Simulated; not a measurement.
Problem. Mt I, configuration [Rn] 5f14 6d7 7s2 (a chosen configuration; the ground configuration is not known). Calculated with a radial shooting solver on a logarithmic mesh with Libxc functionals: scalar-relativistic Kohn-Sham, LDA (Slater exchange, Perdew-Wang correlation), spin-polarised, spherical densities, finite nucleus; open shells are filled with parallel spins first (spin-orbit coupling, left out, can overturn this in heavy ions); Fermi nuclear charge, rms radius 6.02 fm (estimated from 0.836 A^(1/3) + 0.57 fm). Some entries of the table are withheld. Estimate them.

orbital  occ.  eigenvalue (Ry)  <r> (bohr)
1s up       1        -13107.91     0.01034
1s down     1        -13107.91     0.01034
2s up       1        -2632.557     0.04338
2s down     1        -2632.551     0.04338
2p up       3        -2017.472     0.04307
2p down     3        -2017.466     0.04307
3s up       1        -699.7310      0.1129
3s down     1        -699.7280      0.1129
3p up       3        -534.9246      0.1217
3p down     3        -534.9217      0.1217
3d up       5        -428.6670      0.1120
3d down     5        -428.6626      0.1120
4s up       1        -196.2624      0.2411
4s down     1        -196.2572      0.2411
4p up       3        -142.8578      0.2685
4p down     3        -142.8527      0.2685
4d up       5        -102.4200      0.2772
4d down     5        -102.4142      0.2772
4f up       7        -63.97627      0.2640
4f down     7        -63.97079      0.2640
5s up       1        -49.18072      0.4783
5s down     1        -49.16950      0.4783
5p up       3        -31.50333      0.5507
5p down     3        -31.49261      0.5507
5d up       5        -16.98411      0.6252
5d down     5        -16.97203      0.6250
6s up       1         -8.28016      0.9999
6s down     1         -8.22992      0.9972
6p up       3         -3.77775       1.261
6p down     3         -3.69150       1.256
5f up       7         -3.68900      0.7769
5f down     7         -3.66403      0.7744
7s up       1              (1)       2.656
7s down     1              (2)       2.733
6d up       5         -0.49376       1.967
6d down     2         -0.39250       2.014
7p up       0         -0.09521       4.540
7p down     0         -0.07153       4.887

Solution. 
(1) 7s up eigenvalue (Ry): -0.64534
(2) 7s down eigenvalue (Ry): -0.56902

The run behind this took 0.42 s (wall time) on one thread (processor not recorded).
